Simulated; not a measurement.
Results of a calculation; reference values are marked as such.
Task: Th3+, configuration [Rn] 5f1. Level of theory: Dirac Kohn-Sham, PBEsol, spin-unpolarised, spherical densities, finite nucleus; open shells fill j = l - 1/2 first; Fermi nuclear charge, rms radius 5.7848 fm (a radial shooting solver on a logarithmic mesh with Libxc functionals). Some entries of the table are withheld. Estimate them.

orbital  occ.  eigenvalue (hartree)  <1/r> (bohr^-1)  r(max) (bohr)
1s1/2       2             -4029.453            117.8       0.008456
2s1/2       2             -747.0052            29.65        0.05022
2p1/2       2             -720.5505            29.63        0.03602
2p3/2       4             -594.4700            22.21        0.04470
3s1/2       2             -187.6584            10.81         0.1416
3p1/2       2             -175.4799            10.73         0.1312
3p3/2       4             -146.6065            8.774         0.1485
3d3/2       4             -126.8889            8.678         0.1144
3d5/2       6             -120.9602            8.274         0.1190
4s1/2       2             -47.63352            4.631         0.3156
4p1/2       2             -42.15701            4.524         0.3117
4p3/2       4             -34.71274            3.849         0.3456
4d3/2       4                   (1)            3.667         0.3338
4d5/2       6                   (2)            3.525         0.3437
4f5/2       6             -12.88810            3.248         0.2941
4f7/2       8             -12.53695            3.195         0.2984
5s1/2       2             -10.98940            2.035         0.6611
5p1/2       2              -8.89940            1.924         0.6819
5p3/2       4              -7.19309            1.676         0.7541
5d3/2       4              -4.12762            1.448         0.8226
5d5/2       6              -3.87800            1.396         0.8469
6s1/2       2              -2.38132           0.8568          1.423
6p1/2       2              -1.78456           0.7606          1.557
6p3/2       4              -1.49909           0.6660          1.744
5f5/2       1              -0.84025              (3)          1.158
5f7/2       0              -0.81694              (4)          1.182

Result: 
(1) 4d3/2 eigenvalue (hartree): -25.86963
(2) 4d5/2 eigenvalue (hartree): -24.49213
(3) 5f5/2 <1/r> (bohr^-1): 0.8460
(4) 5f7/2 <1/r> (bohr^-1): 0.8263

Cost: the calculation behind this needed 0.25 s of wall time on one thread (processor not recorded).
